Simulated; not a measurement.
Kinetic energies: the exact non-interacting value of the Kohn-Sham orbitals and orbital-free approximations, in hartree. Species: Mg [Ne] 3s2; Tl2+ [Xe] 4f14 5d10 6s1; Ca [Ar] 4s2; Hs+ [Rn] 5f14 6d5 7s2. Calculated with a radial shooting solver on a logarithmic mesh with Libxc functionals: non-relativistic Kohn-Sham, LDA (Slater exchange, Perdew-Wang correlation), spin-polarised, spherical densities, point nucleus. Every spin shell is full or empty, so the densities are truly spherical. Functionals are evaluated on that one density, not self-consistently.

functional           Mg     Tl2+       Ca      Hs+
exact           198.540  18949.9  674.655  37538.0
Thomas-Fermi     182.76    18078   627.72    35970
von Weizsacker   131.18   6676.5   381.45    12001
TF + vW          313.94    24755   1009.2    47971
TF + vW/9        197.34    18820   670.10    37303
APBEK            198.89    18958   675.86    37558
revAPBEK         199.72    18984   677.96    37602
Perdew 92        197.36    18822   670.18    37306
Thakkar          198.39    18801   673.09    37218
PG1              253.48    21286   825.22    41685
Ernzerhof        198.82    18860   673.58    37370

Timing: 4 timed runs behind this took 0.11 to 0.33 s of wall time each, on one thread of Arm Neoverse V2. The hosts were shared, so the times are rough.
